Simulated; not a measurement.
Consider the cleavage of the B–Si bond: `B[SiH2][AsH]C` + `[OH][Al]([OH])[F]` → `B[O][Al]([OH])[F]` + `C[AsH][SiH3]`.

Gas-phase electronic energies from the program, PBE0-D4/def2-TZVP geometries. CBS: MP2 limit from def2 TZ/QZ plus the TZ coupled-cluster correction, frozen cores. DFT in def2-TZVPP. B3LYP here is the variant with VWN-RPA as its local correlation; programs differ in this. For As outer-core shells are correlated without core-valence functions, which leaves a few kJ/mol of doubt a bond. Scalar relativity is left out up to krypton. One conformer a species, not always the lowest.

```json
{"level": "PBE-D4", "ΔE (kcal/mol)": "-34.2", "difference from CCSD(T)/CBS": "2.8"}
{"level": "r2SCAN-D4", "ΔE (kcal/mol)": "-36.9", "difference from CCSD(T)/CBS": "0.1"}
{"level": "PBE0-D4", "ΔE (kcal/mol)": "-35.6", "difference from CCSD(T)/CBS": "1.4"}
{"level": "B3LYP-D4", "ΔE (kcal/mol)": "-38.3", "difference from CCSD(T)/CBS": "-1.3"}
{"level": "ωB97X-V", "ΔE (kcal/mol)": "-37.7", "difference from CCSD(T)/CBS": "-0.7"}
{"level": "ωB97M-V", "ΔE (kcal/mol)": "-38.5", "difference from CCSD(T)/CBS": "-1.5"}
{"level": "B2PLYP", "ΔE (kcal/mol)": "-39.1", "difference from CCSD(T)/CBS": "-2.1"}
{"level": "PBE", "ΔE (kcal/mol)": "-34.7", "difference from CCSD(T)/CBS": "2.3"}
{"level": "r2SCAN", "ΔE (kcal/mol)": "-37.0", "difference from CCSD(T)/CBS": "0.0"}
{"level": "PBE0", "ΔE (kcal/mol)": "-36.1", "difference from CCSD(T)/CBS": "0.9"}
{"level": "B3LYP", "ΔE (kcal/mol)": "-39.2", "difference from CCSD(T)/CBS": "-2.2"}
{"level": "HF/def2-TZVPP", "ΔE (kcal/mol)": "-43.1", "difference from CCSD(T)/CBS": "-6.1"}
{"level": "MP2/def2-TZVPP", "ΔE (kcal/mol)": "-38.2", "difference from CCSD(T)/CBS": "-1.2"}
{"level": "SCS-MP2/def2-TZVPP", "ΔE (kcal/mol)": "-39.1", "difference from CCSD(T)/CBS": "-2.1"}
{"level": "CCSD/def2-TZVPP", "ΔE (kcal/mol)": "-38.0", "difference from CCSD(T)/CBS": "-1.0"}
{"level": "CCSD(T)/def2-TZVPP", "ΔE (kcal/mol)": "-37.4", "difference from CCSD(T)/CBS": "-0.4"}
{"level": "HF/def2-QZVPP", "ΔE (kcal/mol)": "-43.4", "difference from CCSD(T)/CBS": "-6.4"}
{"level": "MP2/def2-QZVPP", "ΔE (kcal/mol)": "-38.0", "difference from CCSD(T)/CBS": "-1.0"}
{"level": "SCS-MP2/def2-QZVPP", "ΔE (kcal/mol)": "-38.9", "difference from CCSD(T)/CBS": "-1.9"}
{"level": "HF/CBS(def2)", "ΔE (kcal/mol)": "-43.4", "difference from CCSD(T)/CBS": "-6.4"}
{"level": "MP2/CBS(def2)", "ΔE (kcal/mol)": "-37.7", "difference from CCSD(T)/CBS": "-0.7"}
{"level": "CCSD/CBS(def2)", "ΔE (kcal/mol)": "-37.6", "difference from CCSD(T)/CBS": "-0.6"}
{"level": "CCSD(T)/CBS", "ΔE (kcal/mol)": "-37.0", "difference from CCSD(T)/CBS": "0"}
```

Largest T1 diagnostic among the species: 0.013.

From PBE to PBE0 (25 % exact exchange), in def2-TZVPP and without D4, ΔE moves by −1.3 kcal/mol. The D4 term adds +0.9 kcal/mol with B3LYP and +0.5 kcal/mol with PBE0; it sums over pairs of atoms, weighted by their polarisabilities, and B3LYP, whose exchange is more repulsive, gets the larger term. In def2-TZVPP, CCSD(T) changes the Hartree–Fock value by +5.6 kcal/mol (the triples alone add +0.6 kcal/mol) and MP2 changes it by +4.9 kcal/mol.

CCSD(T)/CBS has its own doubt, a few kJ/mol and more with outer-core shells, so smaller differences from it don't rank the levels.

Wall times of runs on species here (6 to 12 atoms): PBE-D4/def2-TZVPP single point (4 runs), 1.6 to 3.6 s each; B3LYP-D4/def2-TZVPP single point (4 runs), 2.9 to 7.5 s each; B97M-V/def2-TZVPP single point (3 runs), 5.5 to 11 s each; wB97M-V/def2-TZVPP single point (4 runs), 7 to 17 s each; PBE0-D4/def2-TZVP relaxation (4 runs), 11 to 45 s each; CCSD(T)/def2-TZVPP single point (4 runs), 27 s to 4.4 min each. They ran on 2 to 4 threads of Arm Neoverse V1 or Arm Neoverse V2 (where recorded). Some hosts were shared, and the program was a development build.
